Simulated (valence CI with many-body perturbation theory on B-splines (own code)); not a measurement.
## Valence orbitals of Cm31+

Calculated by relativistic CI+MBPT: five valence electrons over a frozen Dirac-Fock core [Kr] 4d10 4f14, radial functions for each j: 9 s, 9 p, 8 d, 6 f, 3 g, 1 h, with the one-electron correlation potential Σ1, the two-electron term Σ2, the three-electron term Σ3, Breit, model QED; selected CI, second order for the rest (own B-spline code, finite nucleus).

The last digits are not significant, and no measured levels were compared; by estimate large intervals hold to a few tenths of a per cent, small ones and those within an open d or f shell to about a per cent. The list stops below the first excitations out of the core.

These are the spectroscopic orbitals of the CI (the correlating ones are not listed), shaped by the core and the other valence electrons. h is the expectation value of the core's Dirac-Fock operator, without the valence repulsion; Σ1 is computed up to l = 3 at one energy for each symmetry, that of its lowest orbital but kept below the first core excitation, so for empty shells it is not the orbital's own correlation shift; Breit and QED include the response of the core.

```csv
Orbital,h (hartree),Σ1 (cm⁻¹),Breit (cm⁻¹),QED (cm⁻¹),⟨r⟩ (bohr)
5s1/2,-48.893,-25371,10123,8137,0.5768
6s1/2,-29.712,-8477,4512,3647,0.9558
7s1/2,-20.041,-4019,2360,1943,1.430
8s1/2,-14.447,-2280,1416,1168,1.996
5p1/2,-46.056,-25202,15381,1056,0.5883
6p1/2,-28.284,-8470,6862,472,0.9829
7p1/2,-19.23,-4111,3648,258,1.469
8p1/2,-13.943,-2361,2216,157,2.046
5p3/2,-42.421,-19285,7324,1363,0.6426
6p3/2,-26.548,-7023,3407,636,1.050
7p3/2,-18.255,-3532,2158,354,1.550
8p3/2,-13.339,-2069,1330,218,2.142
5d3/2,-38.006,-16622,5490,-312,0.6687
6d3/2,-24.281,-6473,2640,-147,1.103
7d3/2,-16.941,-3412,1514,-83.6,1.625
5d5/2,-37.328,-15401,3532,-12.2,0.6831
6d5/2,-23.942,-6105,1698,-3.9,1.120
7d5/2,-16.745,-3236,998,-1.6,1.645
5f5/2,-31.942,-12533,1523,-274,0.7232
6f5/2,-21.208,-5509,827,-143,1.192
5f7/2,-31.765,-12108,629,-162,0.7287
6f7/2,-21.116,-5324,327,-85.1,1.198
5g7/2,-26.869,,267,-45.4,0.7582
5g9/2,-26.852,,-68.5,-21.2,0.7594
```

Among the shells of the start configuration 5s2 5p3, Σ1 is largest in size for 5s1/2, where it is 0.24 % of h.

Lowest root of each symmetry, sizes in configuration state functions:

| J | Parity | Roots | Reference | Variational | Second order | Change by selected CI (cm⁻¹) | Change by second order (cm⁻¹) |
| --- | --- | --- | --- | --- | --- | --- | --- |
| 1/2 | even | 3 | 56 | 23791 | 464302 | -10433 | -29 |
| 3/2 | even | 4 | 93 | 36580 | 771309 | -12681 | -19 |
| 5/2 | even | 4 | 103 | 39988 | 1119615 | -13055 | -35 |
| 7/2 | even | 1 | 83 | 27093 | 869334 | -12351 | -58 |
| 1/2 | odd | 2 | 30 | 21701 | 327458 | -11424 | -19 |
| 3/2 | odd | 4 | 47 | 34193 | 616973 | -10386 | -13 |
| 5/2 | odd | 2 | 44 | 34574 | 912701 | -10206 | -31 |

Run time: the calculation behind this took 2.4 min of wall time on one thread of Arm Neoverse V2. The host was shared with other jobs.
